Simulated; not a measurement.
Reactions of H4Se4Si (`[SeH][Si]([SeH])([SeH])[SeH]`).

Computed with an electronic-structure code on PBE0-D4/def2-TZVP structures; ΔE is electronic, products minus reactants. CBS: MP2 limit from def2 TZ/QZ plus the TZ coupled-cluster correction, frozen cores. This one scheme is used for every species. Functionals use def2-TZVPP. def2 core potentials past Kr. For Ge, In, Se, Te outer-core shells are correlated without core-valence functions, which leaves a few kJ/mol of doubt a bond. Scalar relativity is left out up to krypton. Each species was taken in one conformer, which may not be the lowest.

```
                                                                                           reaction  CCSD(T)/CBS(def2) (kJ/mol)
                 `[SeH][Si]([SeH])([SeH])[SeH]` + `CBCl` → `CB(Cl)[SeH]` + `[SeH][SiH]([SeH])[SeH]`                          -8
               `[SeH][Si]([SeH])([SeH])[SeH]` + `ClBCl` → `ClB(Cl)[SeH]` + `[SeH][SiH]([SeH])[SeH]`                           ?
               `[SeH][Si]([SeH])([SeH])[SeH]` + `[InH3]` → `[SeH][InH2]` + `[SeH][SiH]([SeH])[SeH]`                         -63
`[SeH][Si]([SeH])([SeH])[SeH]` + trichlorosilane → `Cl[Si](Cl)(Cl)[SeH]` + `[SeH][SiH]([SeH])[SeH]`                           ?
                 `[SeH][Si]([SeH])([SeH])[SeH]` + `C=CF` → `C=C(F)[SeH]` + `[SeH][SiH]([SeH])[SeH]`                           ?
  `[SeH][Si]([SeH])([SeH])[SeH]` + `[F][GeH2][F]` → `[F][GeH]([F])[SeH]` + `[SeH][SiH]([SeH])[SeH]`                           7
                         `[SeH][Si]([SeH])([SeH])[SeH]` + PH₃ → `P[SeH]` + `[SeH][SiH]([SeH])[SeH]`                          52
           `[SeH][Si]([SeH])([SeH])[SeH]` + `CO[SiH3]` → `CO[SiH2][SeH]` + `[SeH][SiH]([SeH])[SeH]`                           0
           `[SeH][Si]([SeH])([SeH])[SeH]` + `CC[TeH]` → `CC([SeH])[TeH]` + `[SeH][SiH]([SeH])[SeH]`                         107
```

Problem. Fill in the missing values. (Best estimate.)

Solution. Computed: `[SeH][Si]([SeH])([SeH])[SeH]` + `ClBCl` → `ClB(Cl)[SeH]` + `[SeH][SiH]([SeH])[SeH]`: +4.6 kJ/mol; `[SeH][Si]([SeH])([SeH])[SeH]` + trichlorosilane → `Cl[Si](Cl)(Cl)[SeH]` + `[SeH][SiH]([SeH])[SeH]`: +8.0 kJ/mol; `[SeH][Si]([SeH])([SeH])[SeH]` + `C=CF` → `C=C(F)[SeH]` + `[SeH][SiH]([SeH])[SeH]`: +113.0 kJ/mol.

Largest T1 diagnostic: 0.014, for `[InH3]`.

Wall times of runs on species here (4 to 10 atoms): PBE0-D4/def2-TZVPP single point (20 runs), 0.65 to 8.5 s each on 2 to 4 threads, plus one NVIDIA H100 GPU for one of the runs; PBE0-D4/def2-TZVP relaxation (20 runs), 2.5 to 64 s each on 2 to 4 threads, plus one NVIDIA H100 GPU for 2 of the runs; CCSD(T)/def2-TZVPP single point (20 runs), 1 s to 5.9 min each on 2 to 4 threads, plus one NVIDIA H100 GPU for 2 of the runs; PBE0-D4/def2-TZVP vibrational analysis (19 runs), 8.5 s to 4.3 min each on 2 to 4 threads, plus one NVIDIA H100 GPU for one of the runs. They ran on various AMD EPYC, Arm Neoverse and Intel Xeon processors (where recorded). Some hosts and some GPUs were shared with other jobs. The program was a development build.
